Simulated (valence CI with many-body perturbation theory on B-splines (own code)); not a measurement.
# Which ion has this spectrum?

A relativistic CI+MBPT calculation for an atom or ion with 82 electrons gives these levels (cm⁻¹):

| J | Parity | E | g |
| --- | --- | --- | --- |
| 4 | even | 0.0 | 0.76 |
| 2 | even | 20352 | 0.86 |
| 5 | even | 54283 | 0.94 |
| 4 | odd | 61298 | 0.68 |
| 0 | even | 63578 |  |
| 4 | even | 67040 | 0.96 |
| 1 | even | 70358 | 0.25 |
| 6 | even | 73301 | 0.98 |
| 5 | odd | 73772 | 0.95 |
| 3 | even | 77195 | 0.97 |
| 7 | even | 77924 | 0.99 |
| 2 | even | 78061 | 0.77 |
| 3 | even | 80262 | 1.05 |
| 8 | even | 80994 | 1.00 |

The energies are calculated, and their last digits are not significant.

Problem. Which is it?
A. Fl32+
B. Mc33+
C. Mt27+
D. Cn30+

Solution. D. Cn30+, ground level (5f5/2^4) J=4.

Time and hardware: the calculation behind this took 6.7 min of wall time on one thread of Intel Xeon at 2.3 GHz. The host was shared with other jobs, which can slow a run.
